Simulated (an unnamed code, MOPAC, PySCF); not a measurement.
Quantity: vertical ionisation energy (energy after one electron is removed minus that of the parent at the parent's geometry), in eV, for 18 gas-phase cases. They are named by SMILES with implicit hydrogens, so `BF` is H2B–F and not the diatomic; `[SiH3]B([SiH3])[SiH3]` is counted twice. Each level is set beside frozen-core CCSD(T)/cc-pVTZ (unnamed code) at the same geometry; that level has limits of its own, so these are differences and not errors against nature. The cases were drawn at random from main-group species without core potentials whose T1 diagnostic is under 0.02 (0.04 for open shells) and whose DFT solution showed no instability where it was tested. HF, MP2 and DFT values come from PySCF or the unnamed code, semi-empirical ones (here only minus the HOMO energy) from MOPAC.

```
case                                                   reference level  PBE-D3(BJ)/def2-TZVP
-----------------------------------------------------  ---------------  --------------------
`BS(C)=O`                                                         8.91                  8.91
`O=c1cc1`                                                         9.54                  9.42
`C=[C+]C`                                                        17.96                 17.56
`COC=S` (C–O–C–S torsion 0°)                                      9.09                  9.06
`[SiH3]B([SiH3])[SiH3]`                                           9.97                  9.42
`[SiH3]B(Cl)Cl`                                                  10.61                 10.05
`C=BBO`                                                           9.19                  9.17
`B1BOC1`                                                         10.11                  9.76
`[SiH3]B([SiH3])[SiH3]`                                           9.98                  9.43
`BF`                                                             12.73                 12.09
`C=COC` (C–C–O–C torsion 0°)                                      9.11                  8.93
`F[SiH2][SiH2][SiH3]` (F–Si–Si–Si torsion 53°)                   10.14                  9.68
`OC1BB1`                                                          9.23                  9.19
`O/C=C/S` (H–O–C–C torsion -180°, C–C–S–H torsion 0°)             8.16                  7.83
`BOB=C`                                                           8.40                  8.50
`BC#CC`                                                          10.01                  9.51
`BC#C`                                                           10.80                 10.38
`[CH3][Ga]([F])[F]`                                              12.17                 11.47
```

**Question.** How far do PBE and the other levels lie from the reference level over this set, and for which cases does PBE lie farthest from it and closest to it?

**Answer.** 
| level | cases | mean signed difference | mean absolute difference | largest |
|---|---|---|---|---|
| B3LYP-D3(BJ)/def2-TZVP | 13 | -0.132 | 0.147 | -0.322 |
| M06-2X/def2-TZVP | 6 | -0.045 | 0.095 | -0.149 |
| PBE-D3(BJ)/def2-TZVP | 18 | -0.319 | 0.330 | -0.69 |
| frozen-core MP2/cc-pVTZ | 18 | +0.129 | 0.132 | +0.49 |
| B3LYP/6-31G* | 17 | -0.284 | 0.284 | -0.48 |
| PBE/6-31G* | 16 | -0.45 | 0.45 | -0.87 |
| SVWN5/6-31G* | 15 | -0.255 | 0.299 | -0.73 |
| minus the HOMO energy of AM1 | 18 | -0.206 | 0.48 | -1.59 |
| minus the HOMO energy of B3LYP-D3(BJ)/def2-TZVP | 13 | -2.70 | 2.70 | -3.57 |
| minus the HOMO energy of B3LYP/6-31G* | 18 | -2.87 | 2.87 | -3.87 |
| minus the HOMO energy of HF/3-21G | 18 | +0.346 | 0.423 | +1.02 |
| minus the HOMO energy of HF/6-31G* | 18 | +0.297 | 0.425 | +0.98 |
| minus the HOMO energy of HF/STO-3G | 18 | -2.04 | 2.04 | -4.48 |
| minus the HOMO energy of M06-2X/def2-TZVP | 6 | -1.39 | 1.39 | -1.90 |
| minus the HOMO energy of PBE-D3(BJ)/def2-TZVP | 18 | -3.62 | 3.62 | -4.98 |
| minus the HOMO energy of PM3 | 18 | +0.157 | 0.59 | +1.25 |
| minus the HOMO energy of PM6 | 18 | -0.385 | 0.61 | -1.56 |
| minus the HOMO energy of PM7 | 18 | +0.075 | 0.387 | -1.14 |
| minus the HOMO energy of SVWN5/6-31G* | 18 | -3.79 | 3.79 | -5.27 |
| HF/6-31G* | 17 | -1.02 | 1.02 | -1.61 |
| HF/cc-pVTZ | 18 | -1.02 | 1.02 | -1.46 |
PBE-D3(BJ)/def2-TZVP lies farthest off for `[CH3][Ga]([F])[F]` (-0.69 eV); `BF` (-0.64 eV); `[SiH3]B(Cl)Cl` (-0.56 eV). It lies closest for `BS(C)=O` (-0.005 eV); `C=BBO` (-0.024 eV); `COC=S` (C–O–C–S torsion 0°) (-0.037 eV).
